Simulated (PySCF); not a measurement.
## Electric field gradients of Hf(C5H4F)Cl3, C5H4Cl3FHf

Cartesian coordinates in Å; atom numbers follow the order of the lines, from 1:
```xyz
14

Hf    0.069    0.059   -1.360
C     0.404   -1.095    0.881
F     0.915   -2.311    0.906
C     1.153    0.099    0.904
C     0.217    1.165    0.843
C    -1.084    0.614    0.759
C    -0.971   -0.801    0.762
H     2.236    0.173    0.977
H     0.462    2.227    0.842
H    -2.013    1.177    0.681
H    -1.777   -1.530    0.704
Cl    2.286    0.048   -2.149
Cl   -0.952    1.932   -2.347
Cl   -0.965   -1.801   -2.360
```

Level of theory for the field gradients with picture change: PBE0/pcSseg-1 (x2c-TZVPall-2c with s functions decontracted on Hf, pcSseg-1 with s functions decontracted on Cl), two-component X2C with spin–orbit coupling (screened-nuclear two-electron part), no solvent, Gaussian nuclear model, PBE0-D3(BJ)/def2-SVP geometry (PySCF integrals, density fitting).

Quadrupole moments (barn): 177Hf 3.37, 35Cl -0.08165. Density functionals give field gradients at transition metals only roughly, most of all for d10 centres.

Task: Give Vzz, the asymmetry η and eQq/h.

Result: 
```csv
nucleus,atoms,Vzz (au),η,eQq/h (MHz)
177Hf,Hf1,1.361,0.03,1077.9
35Cl,Cl12/Cl13/Cl14,0.773,0.42,-14.82
```

Task: Where would the pure NQR of 35Cl at Cl12/Cl13/Cl14 lie?

Result: I = 3/2: ν = ½|eQq/h|(1 + η²/3)^½ = 8 MHz, an estimate for the free molecule; solids mostly lie some per cent lower.

Task: What do the heavy atoms' gradients become without picture change?

Result: 
```json
{"atoms": "Hf1", "with picture change": "1.361", "without": "1.429"}
```

Vzz in au. Without picture change the untransformed operator acts on decoupled orbitals, whose amplitude near the nucleus is too large.

The PySCF run behind this (14 atoms in its input) took 23 min of wall time on one thread of Arm Neoverse V2, with a peak memory of 2.7 GiB. The host was shared with other jobs.
